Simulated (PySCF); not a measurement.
Work out the structure from these simulated measurements.

Formula: C3H9O4P.

| Item | Value |
| --- | --- |
| 1H NMR | chemical shifts (computed TMS as zero) by class: 3.69 (9 H) ppm [GIAO B97-2/pcSseg-2] |
| Rotational structure | rotational constants A, B, C: 1.883, 1.863, 1.207 GHz [PBE0-D3(BJ)/def2-TZVP] |
| Dipole | 1.04 D [B97-2/pcSseg-2] |
| NMR, other nuclei | isotropic shieldings of nuclei other than C and H, by class: 215 (1 O), 260 (3 O), 312 (1 P) ppm [GIAO B97-2/pcSseg-2] |
| 13C NMR | chemical shifts (computed TMS as zero) by class: 55.7 (3 C) ppm [GIAO B97-2/pcSseg-2] |

The electronic properties come from PySCF, for the isolated species, density fitting. Levels stand in brackets. One conformer (not necessarily the lowest) at the PBE0-D3(BJ)/def2-TZVP geometry, without solvent, vibrations or thermal averaging. Each NMR value is the plain mean over a class of atoms that symmetry, rotation or inversion makes alike.

Task: What is the compound? Reason from the data.

Result: Numbering: `[CH3:1][O:2][P:3](=[O:4])([O:5][CH3:6])[O:7][CH3:8]`. 3 carbons fall into 1 class: methoxy carbon [C1/C6/C8] (55.7 ppm, 3 C). All hydrogens form one class (3.69 ppm): methyl hydrogen. The other shieldings belong to: 215 ppm, phosphoryl oxygen [O4]; 260 ppm, oxygen bonded to C and P [O2/O5/O7]; 312 ppm, phosphoryl phosphorus [P3]. By its constants the optimised geometry is a nearly oblate symmetric top. Structure: trimethyl phosphate (`COP(=O)(OC)OC`). The assignments are read from this structure; whether some other isomer fits the data as well wasn't checked.

Conformer computed: `[CH3:1][O:2][P:3](=[O:4])([O:5][CH3:6])[O:7][CH3:8]`: C1–O2–P3–O4 -43°, O2–P3–O5–C6 83°, O2–P3–O7–C8 -169°.

Wall-clock times with 17 atoms in the input: B97-2/pcSseg-2 NMR shielding, 2.3 min; PBE0-D3(BJ)/def2-TZVP geometry optimisation, 10 min. They ran on 2 threads of Intel Xeon at 2.7 GHz. Each time covers all that its run computed. The hosts were shared with other jobs.
